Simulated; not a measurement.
C2H6FNSi (`N=CC(F)[SiH3]`). Charge 0, multiplicity 1.

Z-matrix (Å, degrees):
```
C
C 1 1.495
Si 1 1.913 2 111.0
F 1 1.392 2 109.8 3 120.0
H 1 1.097 2 110.1 3 -121.5
N 2 1.263 1 127.2 3 78.9
H 2 1.094 1 114.2 3 -98.4
H 3 1.483 1 108.9 2 56.1
H 3 1.485 1 107.6 2 -63.5
H 3 1.483 1 108.9 2 176.8
H 6 1.023 2 111.5 1 2.7
```

**Question.** List the harmonic frequencies (cm⁻¹, unscaled) at PBE0-D4/def2-TZVP. (An estimate is asked.)

**Answer.** The calculation gave: 80, 142, 185, 255, 321, 508, 559, 607, 705, 858, 906, 933, 941, 1043, 1080, 1135, 1164, 1239, 1318, 1404, 1734, 2234, 2248, 2255, 3051, 3095, 3435.

**Question.** Is this a minimum?

**Answer.** Yes, all 27 modes are real.

**Question.** Give the ideal-gas thermochemistry at 298.15 K and 1 bar (rigid rotor, harmonic oscillator; point group C1, symmetry number 1).

**Answer.** Zero-point energy 200.0 kJ/mol; H(298) − E = 220.1 kJ/mol; entropy 338.7 J/(mol·K), of which translation 165.1, rotation 112.0, vibration 61.6; G(298) − E = 119.2 kJ/mol. Modes under 100 cm⁻¹ are hindered rotations or soft bends, so the harmonic entropy is rough.

**Question.** And at 400, 500, 600, 800 and 1000 K?

**Answer.** 
```
T (K)  H − E (kJ/mol)  S (J/mol/K)  G − E (kJ/mol)
  400           231.9        372.5            82.9
  500           245.6        402.9            44.1
  600           261.0        431.0             2.4
  800           295.9        481.0           -88.9
 1000           334.7        524.3          -189.6
```

**Question.** Rotational constants (cm⁻¹)?

**Answer.** 0.1627, 0.1023, 0.06805.

Wall times of runs on this molecule (11 atoms): PBE0-D4/def2-TZVP relaxation, 20 s; PBE0-D4/def2-TZVP vibrational analysis, 2.4 min. They ran on 4 threads of Arm Neoverse V2. The hosts were shared, so the times are rough. The program was a development build.
